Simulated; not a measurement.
Gas-phase electronic energies from the program, PBE0-D4/def2-TZVP geometries. CCSD(T)/CBS adds triple-zeta CCSD(T) − MP2 to the extrapolated MP2 energy (def2 sets, frozen cores). DFT in def2-TZVPP. B3LYP here is the variant with VWN-RPA as its local correlation; programs differ in this. One conformer a species, not always the lowest.

Reaction (substitution at a C–N bond): `CNC(C)=S` + `N[SiH2]C=O` → `CN[SiH2]C=O` + `CC(N)=S`

`CNC(C)=S`:

```xyz
12

C    -0.677    1.206   -0.624
N    -0.974    0.107    0.260
C    -0.122   -0.847    0.659
C     1.261   -0.765    0.093
S    -0.586   -2.033    1.707
H    -1.597    1.758   -0.811
H     0.052    1.897   -0.190
H    -0.292    0.858   -1.586
H    -1.897    0.041    0.658
H     1.871   -1.565    0.502
H     1.724    0.199    0.328
H     1.238   -0.855   -0.998
```

`N[SiH2]C=O`:

Z-matrix (Å, degrees):
```
Si
C 1 1.923
N 1 1.699 2 103.2
H 1 1.490 2 108.8 3 -121.7
H 1 1.493 2 107.7 3 123.3
O 2 1.208 1 120.6 3 -4.9
H 2 1.116 1 120.3 3 175.5
H 3 1.003 1 125.7 2 168.2
H 3 1.008 1 117.5 2 9.8
```

`CN[SiH2]C=O`:

```xyz
12

C    -0.905    0.382    1.474
N    -1.079    0.165    0.050
Si    0.184    0.336   -1.079
C     1.615   -0.940   -0.872
O     1.590   -1.807   -0.032
H    -1.838    0.725    1.931
H    -0.162    1.168    1.634
H    -0.561   -0.511    2.007
H    -1.823   -0.477   -0.172
H    -0.356    0.159   -2.453
H     0.830    1.671   -0.937
H     2.505   -0.870   -1.550
```

`CC(N)=S`:

```xyz
9

C    -0.655    0.883    0.060
C     0.248   -0.178   -0.495
N     0.693   -1.057    0.413
S     0.649   -0.277   -2.086
H    -0.843    1.644   -0.691
H    -1.609    0.436    0.355
H    -0.215    1.347    0.948
H     1.289   -1.809    0.112
H     0.443   -0.988    1.384
```

```
             level  ΔE (kJ/mol)  difference from CCSD(T)/CBS
            PBE-D4         13.6                         -0.5
           PBE0-D4         13.2                         -0.9
          B3LYP-D4         12.1                         -2.0
           ωB97X-V         12.6                         -1.5
            B2PLYP         12.7                         -1.4
            r2SCAN         15.0                          0.9
    MP2/def2-TZVPP         15.2                          1.1
SCS-MP2/def2-TZVPP         12.9                         -1.2
   CCSD/def2-TZVPP         11.9                         -2.2
     MP2/CBS(def2)         16.2                          2.1
       CCSD(T)/CBS         14.1                            0
```

Largest T1 diagnostic among the species: 0.016.

In def2-TZVPP, CCSD(T) changes the Hartree–Fock value by +6.0 kJ/mol (the triples alone add +1.2 kJ/mol) and MP2 changes it by +8.1 kJ/mol.

CCSD(T)/CBS has its own doubt, a few kJ/mol and more with outer-core shells, so smaller differences from it don't rank the levels.

Wall times of runs on species here (9 to 12 atoms): PBE-D4/def2-TZVPP single point (4 runs), 2.2 to 2.8 s each on 2 to 4 threads; PBE0-D4/def2-TZVPP single point (4 runs), 2.4 to 3.3 s each on 2 to 4 threads; B3LYP-D4/def2-TZVPP single point (4 runs), 3.9 to 5 s each on 2 to 4 threads; PBE0-D4/def2-TZVP relaxation (4 runs), 23 s to 1.9 min each on 2 to 4 threads; PBE0-D4/def2-TZVP vibrational analysis (2 runs), 1.7 to 1.9 min each on 2 threads; CCSD(T)/def2-TZVPP single point (4 runs), 66 s to 3.3 min each on 2 to 4 threads. They ran on Arm Neoverse V1 or Arm Neoverse V2. The hosts were shared, and the program was a development build.
